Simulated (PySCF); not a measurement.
A made-up structure of C2H3NSi, singlet:

| atom | x (Å) | y (Å) | z (Å) |
| --- | --- | --- | --- |
| C1 | 0.9627 | 1.7951 | -0.9735 |
| C2 | 0.6707 | 0.7484 | -0.4380 |
| N3 | 0.4211 | -0.3875 | 0.1352 |
| Si4 | -0.7364 | -1.3059 | 0.7143 |
| H5 | 0.8447 | -0.0595 | -1.1018 |
| H6 | -2.1867 | -0.9932 | 0.7404 |
| H7 | -0.3535 | -2.6055 | 1.2892 |

It is relaxed with PBE-D4/def2-SVP and then PBE0-D4/def2-TZVP (PySCF 2.14 with density fitting (its default auxiliary sets; JK sets also for MP2 and CCSD(T))). Atoms count as bonded within 1.22 times the sum of their covalent radii (H–H: 0.88 Å). The end point is not checked to be a true minimum.

Problem. Does its bonding change? (A judgement: the text doesn't fix the answer.)

Solution. The calculation gives: Yes. Formed: C1–H5; broken: C2–H5.

Where it ends: The first stage lowers the energy by 4.79 eV in 39 steps. It ends as C₂H₃NSi (C#CN=[SiH2]):
C1  (1.374, 0.434, -1.475)
C2  (0.784, -0.161, -0.599)
N3  (0.208, -0.833, 0.348)
Si4  (-1.148, -1.009, 1.155)
H5  (1.888, 0.957, -2.243)
H6  (-2.401, -0.239, 0.960)
H7  (-1.186, -2.035, 2.209)
(Å)

For scale, one of the runs: PBE0-D4/def2-TZVP relaxation, 148 basis functions, launched by `OMP_NUM_THREADS=2 python run.py`. The run took 57 s on 2 CPU threads of an AMD EPYC 7B13 (shared host), with 1.4 GiB of host memory at its peak.
